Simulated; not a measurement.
Results of a calculation; reference values are marked as such.
Dispersion coefficients C6 (hartree bohr^6) between ground-configuration atoms and ions, from the Casimir-Polder integral (3/pi) of alpha_A(iw) alpha_B(iw). Level of theory: scalar-relativistic Kohn-Sham, LB94 model potential, spin-unpolarised, spherical densities, finite nucleus; Fermi nuclear charge, rms radius of each element as measured or else 0.836 A^(1/3) + 0.57 fm (a radial shooting solver on a logarithmic mesh with Libxc functionals). Response by self-consistent Sternheimer equations with the Hartree and adiabatic LDA kernel, the relativistic mass of each level held fixed and spin-orbit coupling left out. For heavy and open-shell atoms this level of theory can miss by tens of per cent.

| C6 | Zr2+ | Rf+ | Dy2+ | Lr3+ | Cl+ | Rf2+ | Mo |
|---|---|---|---|---|---|---|---|
| Zr2+ | 53.09 |  |  |  |  |  |  |
| Rf+ | 134.9 | 363.1 |  |  |  |  |  |
| Dy2+ | 46.88 | 114.6 | 42.85 |  |  |  |  |
| Lr3+ | 43.15 | 102.0 | 40.66 | 39.63 |  |  |  |
| Cl+ | 47.02 | 119.5 | 41.11 | 37.46 | 42.04 |  |  |
| Rf2+ | 101.6 | 267.0 | 87.89 | 79.56 | 89.94 | 198.4 |  |
| Mo | 157.4 | 442.6 | 129.6 | 111.5 | 139.1 | 318.8 | 563.0 |

Static polarisabilities (bohr^3): Zr2+ ([Kr] 4d2) 10.71, Rf+ ([Rn] 5f14 6d1 7s2) 36.46, Dy2+ ([Xe] 4f10) 7.878, Lr3+ ([Rn] 5f14) 5.795, Cl+ ([Ne] 3s2 3p4) 8.845, Rf2+ ([Rn] 5f14 7s2) 23.86, Mo ([Kr] 4d5 5s1) 58.58. The combination rule 2 Ca Cb / ((alpha_b/alpha_a) Ca + (alpha_a/alpha_b) Cb) gives 311.9 for Rf2+-Mo, against 318.8 from the integral.

Run times: 7 timed runs behind this needed 0.33 to 5.5 s of wall time each (median 1.6 s), on one thread (processor not recorded).
